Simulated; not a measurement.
Reactions of CH$_{5}$GaOS$_{2}$ (`C[O][Ga]([SH])[SH]`).

Isolated molecules relaxed with PBE0-D4/def2-TZVP; ΔE leaves out vibrations. CCSD(T)/CBS is the MP2 limit (def2-TZVPP, def2-QZVPP) plus CCSD(T) − MP2 in def2-TZVPP, frozen cores. This one scheme is used for every species. Functionals use def2-TZVPP. B3LYP here is the variant with VWN-RPA as its local correlation; programs differ in this. No spin–orbit coupling; open shells (•) take unrestricted orbitals. For Br, Ga outer-core shells are correlated without core-valence functions, which leaves a few kJ/mol of doubt a bond. Scalar relativity is left out up to krypton. Each species was taken in one conformer, which may not be the lowest.

| reaction | CCSD(T)/CBS(def2) (kJ/mol) |
| --- | --- |
| `C[O][Ga]([SH])[SH]` + CH₃OH → `C[O][Ga]([SH])[O]C` + H₂S | 38 |
| `C[O][Ga]([SH])[SH]` + `[CH3][Al]([OH])[OH]` → `C[O][Al]([CH3])[OH]` + `[OH][Ga]([SH])[SH]` | ? |
| `C[O][Ga]([SH])[SH]` + CH₄ → `C[O][Ga]([CH3])[SH]` + H₂S | 96 |
| `C[O][Ga]([SH])[SH]` + `O[SiH3]` → `C[O][Ga]([SH])[O][SiH3]` + H₂S | 19 |
| `C[O][Ga]([SH])[SH]` + H–F → `C[O][Ga]([F])[SH]` + H₂S | 13 |
| `C[O][Ga]([SH])[SH]` → `[SH][Ga][SH]`• + `C[O]`• | ? |
| `C[O][Ga]([SH])[SH]` + H₂O → `[OH][Ga]([SH])[SH]` + CH₃OH | 3 |
| `C[O][Ga]([SH])[SH]` + H₂O → `C[O][Ga]([OH])[SH]` + H₂S | 37 |
| `C[O][Ga]([SH])[SH]` → `[SH][GaH][SH]` + `C=O` | 160 |
| `C[O][Ga]([SH])[SH]` + HBr → `[SH][Ga]([SH])[Br]` + CH₃OH | ? |

Q: Fill in the missing values. (An estimate is asked.)

A: the program gave: `C[O][Ga]([SH])[SH]` + `[CH3][Al]([OH])[OH]` → `C[O][Al]([CH3])[OH]` + `[OH][Ga]([SH])[SH]`: +4.2 kJ/mol; `C[O][Ga]([SH])[SH]` → `[SH][Ga][SH]`• + `C[O]`•: +409.5 kJ/mol; `C[O][Ga]([SH])[SH]` + HBr → `[SH][Ga]([SH])[Br]` + CH₃OH: -75.0 kJ/mol.

Largest T1 diagnostic: 0.019, for `C[O]`•.

Wall times of runs on species here (2 to 13 atoms): PBE0-D4/def2-TZVPP single point (21 runs), 0.15 to 18 s each on 2 to 4 threads, plus one NVIDIA H100 GPU for 3 of the runs; PBE0-D4/def2-TZVP vibrational analysis (15 runs), 0.8 s to 3.4 min each on 2 to 4 threads, plus one NVIDIA H100 GPU for 2 of the runs. They ran on various AMD EPYC and Arm Neoverse processors (where recorded). Some hosts and some GPUs were shared, so the times are rough. The program was a development build.
